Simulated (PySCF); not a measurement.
Spin–spin coupling constants

Bonds: Ga1-N4 1.829 Å, N4-C5 1.199 Å, C5-O6 1.171 Å. Ga1 carries H2, H3.

Indirect spin–spin couplings were computed at PBE/pcJ-1 (pcSseg-1 on Ga) (PySCF 2.14) on a PBE0-D3(BJ)/def2-SVP structure, for the isolated molecule, without vibrational or relativistic corrections. Couplings are averaged over pairs made equivalent by symmetry, fast rotation or ring inversion, so a value needn't be that of the named pair in this geometry, while other rotamers aren't included; one pair stands for each set, and the list holds those of at least 1.5 Hz over up to four bonds.

Isotopes: 15N, 13C, 17O, 1H. Couplings to quadrupolar nuclei such as 17O and 33S are rarely resolved in practice.

```csv
pair,bonds,J (Hz)
"N4, C5",1,-46.9
"C5, O6",1,?
"H2, H3",2,?
"H2, N4",2,-14.2
"H2, C5",3,4.9
```

Question: Estimate the withheld couplings, with signs.

Answer: 
- 1J(C5,O6) = 22.6 Hz (bond length 1.171 Å)
- 2J(H2,H3) = 71.7 Hz (angle at Ga1 129°)

Relativistic effects of the heavier atoms present are left out.

Timing: the PBE/pcJ-1 Ga:pcSseg-1 indirect spin-spin coupling run behind this (6 atoms in its input) took 25 s of wall time on one thread (processor not recorded).
